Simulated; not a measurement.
Species: Np IV. Configuration: [Rn] 5f4. All-electron calculation, Dirac Kohn-Sham, PBE, spin-unpolarised, spherical densities, finite nucleus; open shells are shared between the two j in proportion to 2j + 1; Fermi nuclear charge, rms radius 5.7436 fm. Program: a radial shooting solver on a logarithmic mesh with Libxc functionals.

Spin-orbit splittings of the eigenvalues, e(l+1/2) - e(l-1/2), with zeta = 2 splitting/(2l+1) and mean radii in bohr:

shell  occ.  splitting (eV)  zeta (eV)  <r> j=l-1/2  <r> j=l+1/2
2p        6            4039       2692      0.04494      0.05531
3p        6           933.1      622.1       0.1359       0.1546
3d       10           188.3      75.31       0.1332       0.1387
4p        6           244.6      163.1       0.3126       0.3493
4d       10           44.86      17.94       0.3456       0.3566
4f       14           11.80      3.371       0.3448       0.3502
5p        6           58.64      39.09       0.6791       0.7581
5d       10           8.730      3.492       0.8466       0.8745
5f        4           1.004     0.2868        1.335        1.369
6p        6           9.872      6.581        1.592        1.809

The run behind this needed 0.17 s of wall time on one thread (processor not recorded).
